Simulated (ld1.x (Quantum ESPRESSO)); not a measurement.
## Pseudopotential generation for Co (Z = 27): TM, PBE, scalar-relativistic.

| Item | Value |
| --- | --- |
| Element | cobalt (Co) |
| Generator | ld1.x (Quantum ESPRESSO) 7.5 |
| Type | norm-conserving Troullier–Martins (Kleinman–Bylander form) |
| Functional | PBE |
| Relativity | scalar-relativistic |
| Frozen core | [Ne] |
| Valence charge | 17 |
| Reference configuration | 3s2 3p6 3d7 4s2 4p0 |
| Partial waves | 3s (bound): rc 1.10 bohr; 3p (bound): rc 0.85 bohr; 3d (bound): rc 1.20 bohr |
| Local potential | all-electron potential smoothed inside 1.05 bohr (lloc = -1) |
| Core correction | Bessel-smoothed model core, default radius (core density twice the valence density) |

Occupied shells without a wave of their own: 4s. They enter only through the test configuration that unscreens the potential, and ld1.x also counts them in the model core charge.

Results:

* Cutoffs needed: 160 Ry and 300 Ry (the cutoffs (Ry, on a coarse ladder) from which the occupation-weighted sum of valence levels, in a spherical-Bessel basis at the reference potential, stays within 10 and 1 mRy of its value at 400 Ry)
* Ghost test: no extra level below or beside the all-electron valence levels (s, p, d, f tested) (spherical-Bessel basis up to 400 Ry, 20 bohr box)
* Largest excitation error: -1529 meV (all-electron minus pseudo) for 3s2 3p6 3d6 4s0 4p0, out of 7 test configurations

ld1.x takes every shell without a wave as core, so the model core holds the 4s electrons as well and exchange and correlation see them twice. This cancels in the reference configuration, but the file is broken for other ones, and its errors say nothing about a proper core correction.

Generation and tests took about 1.8 s on one core of a shared server CPU.
